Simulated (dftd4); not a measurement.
C2H2N3, charge -1, singlet, geometry from GFN2-xTB (a state made from the parent by changing its charge); D4 for bp86 (dftd4).

The dftd4 input:
```
$ dftd4 mol.xyz --func bp86 --charge -1 --json dftd4.json --noedisp

# file mol.xyz
7

C      1.03122527     0.26943619    -0.15666116
N      0.07689921     1.17287628     0.12394473
C     -0.98983936     0.36178684     0.22336621
N     -0.72726811    -0.91718413     0.02493251
N      0.60301301    -0.97797007    -0.22520459
H      2.06709405     0.54175000    -0.31383194
H     -1.98391828     0.72685719     0.44789311
```

What does dftd4 print? Leave out banner, timings and long lists.


```
                    ____  _____ _____     ____  _  _
      -------------|  _ \|  ___|_   _|---|  _ \| || |------------
     |             | | | | |_    | | ___ | | | | || |_           |
     |             | |_| |  _|   | ||___|| |_| |__   _|          |
     |             |____/|_|     |_|     |____/   |_|            |
     |             ===================================           |
     |            E. Caldeweyher, S. Ehlert & S. Grimme          |
     |          Mulliken Center for Theoretical Chemistry        |
     |                    University of Bonn                     |
      -----------------------------------------------------------

Rational (Becke-Johnson) damping: bp86-D4-ATM
---------------------
  s6         1.0000
  s8         3.3550
  s9         1.0000
  a1         0.4365
  a2         4.9241
 alp        16.0000
--------------------

Dispersion energy:      -7.9197378174688E-03 Eh

[Info] JSON dump of results written to 'dftd4.json'
```
